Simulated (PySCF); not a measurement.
Input for PySCF:
```python
from pyscf import gto, scf

mol = gto.Mole()
mol.atom = '''
    Se   -0.171048    0.207352    0.487115
    Cl   -1.497105   -1.145492   -0.461723
    Cl    0.200067    1.623498   -1.044456
    Cl    1.639134   -0.892711    0.531949
'''
mol.basis = 'def2-svp'
mol.charge = 2
mol.spin = 1
mol.verbose = 4
mol.build()

mf = scf.ROHF(mol)
mf.kernel()
```

### Question
What does this run give for the Mulliken (on the basis functions themselves) charges in atom order, <S^2>, total energy, nuclear repulsion energy?

### Answer

The Mulliken (on the basis functions themselves) charges in atom order is Se1 1.06, Cl2 0.31, Cl3 0.31, Cl4 0.31 and the <S^2> is 0.750. The total energy comes out as -3776.6180 Eh and the nuclear repulsion energy is 572.1384 Eh.

These values belong to the state on which the SCF converged, which isn't shown to be the lowest.
